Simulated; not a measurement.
Fe XXII, configuration [He] 2s2 2p1.

All-electron calculation, non-relativistic Kohn-Sham, r2SCAN, spin-polarised, spherical densities, point nucleus; open shells are filled with parallel spins first; meta-GGA in the generalised Kohn-Sham scheme. Program: a radial shooting solver on a logarithmic mesh with Libxc functionals.

Energy parts (Ry):
part                       energy
total                 -1740.81663
kinetic                1740.50574
electron-nucleus      -3595.96408
Hartree                 162.11364
exchange-correlation    -47.47193

Orbitals (lengths in bohr, moments of r in powers of bohr; r(max) is where P^2 peaks):
orbital,occ.,eigenvalue (Ry),<1/r>,r(max)
1s up,1,-602.5464,25.61,0.03890
1s down,1,-601.8980,25.63,0.03888
2s up,1,-132.4328,6.009,0.2133
2s down,1,-131.2710,5.965,0.2140
2p up,1,-127.3462,5.937,0.1682
2p down,0,-125.8764,5.907,0.1692
3s up,0,-53.60694,2.535,0.5579
3s down,0,-52.80276,2.611,0.5465
3p up,0,-52.06326,2.522,0.5232
3p down,0,-51.30335,2.592,0.5148
3d up,0,-50.76933,2.508,0.3932
3d down,0,-50.26866,2.532,0.3949

The highest occupied level is 2p up at -1732.6 eV. The spin density at the nucleus is -0.01 e/bohr^3 (1s -10.35, 2s 10.34), a Fermi contact field of -0.446 T. For comparison, the ionisation energy in NIST's Atomic Spectra Database is 1798 eV (semi-empirical). In exact Kohn-Sham theory the highest level is minus the ionisation energy, but local and semilocal functionals leave it too shallow, through self-interaction and a potential that decays too fast; potentials with the right tail come closer. Spin moment in Bohr magnetons: 1.

Time and hardware: the run behind this needed 0.06 s (wall time) on one thread (processor not recorded).
